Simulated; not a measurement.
All-electron atom: Os V in [Kr] 4d10 4f14 5s2 5p5.75 5d4 6s0.25 (fractional occupations, a model configuration).

Calculated with a radial shooting solver on a logarithmic mesh with Libxc functionals: scalar-relativistic Kohn-Sham, BLYP, spin-polarised, spherical densities, point nucleus; open shells are filled with parallel spins first (spin-orbit coupling, left out, can overturn this in heavy ions).

Energy parts (Ry):
| part | energy |
|---|---|
| total | -34501.8162 |
| kinetic | 38252.6729 |
| electron-nucleus | -85265.6917 |
| Hartree | 13186.7196 |
| exchange-correlation | -675.5169 |

Orbitals (lengths in bohr, moments of r in powers of bohr; r(max) is where P^2 peaks; r(90%) holds 90 % of the orbital's charge):
| orbital | occ. | eigenvalue (Ry) | <r^2> | r(max) | r(90%) |
|---|---|---|---|---|---|
| 1s up | 1 | -5434.224 | 0.0004332 | 0.01102 | 0.0323 |
| 1s down | 1 | -5434.222 | 0.0004332 | 0.01102 | 0.0323 |
| 2s up | 1 | -949.3353 | 0.006639 | 0.06338 | 0.116 |
| 2s down | 1 | -949.3128 | 0.006639 | 0.06338 | 0.116 |
| 2p up | 3 | -827.0209 | 0.005531 | 0.05219 | 0.110 |
| 2p down | 3 | -827.0018 | 0.005531 | 0.05219 | 0.110 |
| 3s up | 1 | -223.5909 | 0.04298 | 0.1787 | 0.284 |
| 3s down | 1 | -223.5820 | 0.04298 | 0.1787 | 0.284 |
| 3p up | 3 | -187.6871 | 0.04388 | 0.1774 | 0.291 |
| 3p down | 3 | -187.6771 | 0.04388 | 0.1774 | 0.291 |
| 3d up | 5 | -147.6061 | 0.03636 | 0.1444 | 0.273 |
| 3d down | 5 | -147.5895 | 0.03636 | 0.1444 | 0.273 |
| 4s up | 1 | -49.93380 | 0.2104 | 0.4047 | 0.619 |
| 4s down | 1 | -49.90994 | 0.2104 | 0.4047 | 0.619 |
| 4p up | 3 | -38.15900 | 0.2400 | 0.4250 | 0.667 |
| 4p down | 3 | -38.13620 | 0.2400 | 0.4251 | 0.667 |
| 4d up | 5 | -23.55247 | 0.2769 | 0.4345 | 0.732 |
| 4d down | 5 | -23.52564 | 0.2764 | 0.4345 | 0.731 |
| 5s up | 1 | -10.24281 | 1.120 | 0.9127 | 1.43 |
| 5s down | 1 | -10.06291 | 1.108 | 0.9083 | 1.42 |
| 4f up | 7 | -7.32275 | 0.3809 | 0.4054 | 0.908 |
| 4f down | 7 | -7.27848 | 0.3750 | 0.4052 | 0.900 |
| 5p up | 3 | -7.20961 | 1.485 | 1.027 | 1.66 |
| 5p down | 2.75 | -6.99204 | 1.473 | 1.020 | 1.65 |
| 5d up | 4 | -3.70104 | 2.650 | 1.292 | 2.27 |
| 5d down | 0 | -3.46876 | 2.736 | 1.288 | 2.32 |
| 6s up | 0.25 | -3.11047 | 5.816 | 2.122 | 3.23 |
| 6s down | 0 | -2.98227 | 6.088 | 2.161 | 3.31 |

The highest occupied level is 6s up at -42.320 eV. The configuration is held as typed, so some empty levels lie below it. The density falls to 0.001 e/bohr^3 at r = 3.27 bohr. Spin moment in Bohr magnetons: 4.5.

The calculation behind this took 0.46 s of wall time on one thread (processor not recorded).
